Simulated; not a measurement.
Reactions of CH$_{6}$BFGe (`B[CH](F)[GeH3]`).

Isolated molecules relaxed with PBE0-D4/def2-TZVP; ΔE leaves out vibrations. CCSD(T)/CBS is the MP2 limit (def2-TZVPP, def2-QZVPP) plus CCSD(T) − MP2 in def2-TZVPP, frozen cores. This one scheme is used for every species. For Br, Ge, Se outer-core shells are correlated without core-valence functions, which leaves a few kJ/mol of doubt a bond. Scalar relativity is left out up to krypton. One conformer a species, not always the lowest. Close contacts that the SMILES don't draw, and that count in the energies: Br···B 2.28 Å in `BC(F)Br`.

| reaction | MP2/CBS(def2) (kJ/mol) |
| --- | --- |
| `B[CH](F)[GeH3]` + NH₃ → `N[CH](F)[GeH3]` + BH₃ | 64 |
| `B[CH](F)[GeH3]` + `C#C[SiH2]O` → `BO[SiH2]C#C` + `F[CH2][GeH3]` | -112 |
| `B[CH](F)[GeH3]` + `B[SiH2]O` → `BO[SiH2]B` + `F[CH2][GeH3]` | -117 |
| `B[CH](F)[GeH3]` + `CC(O)[SeH]` → `B[Se]C(C)O` + `F[CH2][GeH3]` | -93 |
| `B[CH](F)[GeH3]` + `FC1N[SiH2]1` → `BN1[SiH2]C1F` + `F[CH2][GeH3]` | -110 |
| `B[CH](F)[GeH3]` + HBr → `B[CH]([GeH3])Br` + H–F | -73 |
| `B[CH](F)[GeH3]` + `CC(N)=O` → `BNC(C)=O` + `F[CH2][GeH3]` | -94 |
| `B[CH](F)[GeH3]` + HBr → `BC(F)Br` + GeH₄ | 20 |
| `B[CH](F)[GeH3]` + H–F → `F[CH](F)[GeH3]` + BH₃ | 103 |

(1) Give the CCSD(T)/CBS values in the same order. (Estimate.)

Largest T1 diagnostic: 0.015, for `BNC(C)=O`.

Results:

(1) The calculation gave: 63, -113, -119, -91, -110, -58, -96, 21, 93 kJ/mol.

Wall times of runs on species here (2 to 12 atoms): PBE0-D4/def2-TZVPP single point (21 runs), 0.15 to 3.9 s each; PBE0-D4/def2-TZVP vibrational analysis (15 runs), 1.2 s to 3.2 min each. They ran on 2 to 4 threads of various AMD EPYC, Arm Neoverse and Intel Xeon processors (where recorded). Some hosts were shared with other jobs. The program was a development build.
